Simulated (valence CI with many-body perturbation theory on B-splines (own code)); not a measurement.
Results of a calculation; reference values are marked as such.
## Lv50+: what each term of the Hamiltonian does

Level of theory: valence CI with perturbative core correlation (CI+MBPT): six valence electrons over a frozen Dirac-Fock core [Kr] 4d10 4f14, radial functions for each j: 9 s, 9 p, 8 d, 6 f, 3 g, 1 h, with the one-electron correlation potential Σ1 (screened to all orders), the two-electron term Σ2, the three-electron term Σ3, Breit, model QED; selected single and double excitations, second order for the rest, scaled by the run's own slope (own B-spline code, finite nucleus).

No measured spectrum was set against this ion. As an estimate, large intervals hold to a few tenths of a per cent, small ones and those within an open d or f shell to about a per cent. The list stops below the first excitations out of the core. The start configuration was taken from a lighter ion of the sequence.

Each rung adds one term. CI alone is the Dirac-Coulomb CI over the frozen core; QED comes last and gives the full result, which names the levels. Energies are above (5s^2 5p1/2^2 5p3/2^2) J=2 on the same rung, in Ry.

Levels are named by their leading jj configuration (3d3/2^4 stands for four electrons in 3d with j = 3/2), which in mixed levels can hold well under half, so a name can repeat and another be missing.

```csv
Level,CI alone
(5s^2 5p1/2^2 5p3/2^2) J=0,0.627
(5s^2 5p1/2^2 5p3/2 5d3/2) J=2,13.405
(5s^2 5p1/2^2 5p3/2 5d3/2) J=0,13.588
(5s^2 5p1/2^2 5p3/2 5d3/2) J=1,13.688
(5s^2 5p1/2^2 5p3/2 5d3/2) J=3,13.697
(5s^2 5p1/2^2 5p3/2 5d5/2) J=4,17.499
(5s^2 5p1/2^2 5p3/2 5d5/2) J=2,17.874
(5s^2 5p1/2^2 5p3/2 5d5/2) J=3,18.611
(5s^2 5p1/2^2 5p3/2 5d5/2) J=1,18.841
(5s^2 5p1/2 5p3/2^3) J=1,24.931
(5s^2 5p1/2 5p3/2^3) J=2,25.200
(5s^2 5p1/2^2 5d3/2^2) J=2,27.038
(5s^2 5p1/2^2 5d3/2^2) J=0,27.664
```

Task: What do these energies become with core correlation, Breit and QED?

Result: (5s^2 5p1/2^2 5p3/2^2) J=0 0.610 (-0.0166); (5s^2 5p1/2^2 5p3/2 5d3/2) J=2 13.357 (-0.0485); (5s^2 5p1/2^2 5p3/2 5d3/2) J=0 13.538 (-0.0502); (5s^2 5p1/2^2 5p3/2 5d3/2) J=1 13.624 (-0.0644); (5s^2 5p1/2^2 5p3/2 5d3/2) J=3 13.641 (-0.0558); (5s^2 5p1/2^2 5p3/2 5d5/2) J=4 17.432 (-0.0671); (5s^2 5p1/2^2 5p3/2 5d5/2) J=2 17.771 (-0.1031); (5s^2 5p1/2^2 5p3/2 5d5/2) J=3 18.444 (-0.1670); (5s^2 5p1/2^2 5p3/2 5d5/2) J=1 18.696 (-0.1451); (5s^2 5p1/2 5p3/2^3) J=1 24.861 (-0.0702); (5s^2 5p1/2 5p3/2^3) J=2 25.119 (-0.0808); (5s^2 5p1/2^2 5d3/2^2) J=2 26.932 (-0.1062); (5s^2 5p1/2^2 5d3/2^2) J=0 27.540 (-0.1242).

Task: How does the ionisation energy move along the ladder, and which term matters most?

Result: CI alone 2223.6, + Σ1 2225.9, + Σ2 2227.6, + Σ3 2227.2, + Breit 2225.2, + QED 2224.7 eV. The largest step is Σ1, 2.3 eV.

Run time: the calculation behind this needed 9.1 min on one thread of Intel Xeon at 2.3 GHz. The host was shared, so the time is rough.
